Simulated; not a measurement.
`S[SiH2]BCl` and `S[SiH2]BCCl` differ in one atom or group.

PBE0-D4/def2-TZVP geometries, multiplicity 1. Each molecule was computed in one conformer, which needn't be the lowest.

```json
{"property": "HOMO energy (ωB97M-V/def2-TZVPP) / eV", "`S[SiH2]BCl`": "-9.45"}
{"property": "HOMO energy (PBE0/def2-TZVPP) / eV", "`S[SiH2]BCl`": "-7.34"}
{"property": "size of the dipole moment (ωB97M-V/def2-TZVPP) / D", "`S[SiH2]BCl`": "0.86"}
{"property": "size of the dipole moment (B3LYP/def2-TZVPP) / D", "`S[SiH2]BCl`": "0.77"}
{"property": "HOMO–LUMO gap (ωB97M-V/def2-TZVPP) / eV", "`S[SiH2]BCl`": "9.03"}
{"property": "HOMO–LUMO gap (PBE0/def2-TZVPP) / eV", "`S[SiH2]BCl`": "4.94"}
```

Task: What does the change do to each property? (An estimate is asked.)

Result: Computed: 
| property | `S[SiH2]BCCl` | shift |
| --- | --- | --- |
| HOMO energy (ωB97M-V/def2-TZVPP) / eV | -9.28 | 0.17 |
| HOMO energy (PBE0/def2-TZVPP) / eV | -7.12 | 0.22 |
| size of the dipole moment (ωB97M-V/def2-TZVPP) / D | 2.28 | 1.42 |
| size of the dipole moment (B3LYP/def2-TZVPP) / D | 2.27 | 1.50 |
| HOMO–LUMO gap (ωB97M-V/def2-TZVPP) / eV | 10.10 | 1.07 |
| HOMO–LUMO gap (PBE0/def2-TZVPP) / eV | 6.03 | 1.09 |

With PBE0 the HOMO rises by 0.22 eV and the LUMO rises by 1.31 eV, so the gap widens by about 1.09 eV. PBE moves the HOMO by 0.26 eV and ωB97M-V by 0.17 eV. Dipoles are sizes alone; their direction can turn.

B3LYP here is the variant with VWN-RPA as its local correlation; programs differ in this.

Positive LUMOs are unbound, so they and the gaps depend on the basis.

Wall times of runs on species here (8 to 11 atoms): PBE0-D4/def2-TZVPP single point (2 runs), 2.7 to 4.4 s each on 2 to 4 threads; B97M-V/def2-TZVPP single point, 7.5 s on 2 threads; wB97M-V/def2-TZVPP single point (2 runs), 11 to 16 s each on 2 to 4 threads; PBE0-D4/def2-TZVP relaxation (2 runs), 36 to 45 s each on 2 to 4 threads; PBE0-D4/def2-TZVP vibrational analysis, 93 s on 2 threads. They ran on AMD EPYC 9R14 or Arm Neoverse V1. The hosts were shared with other jobs. The program was a development build.
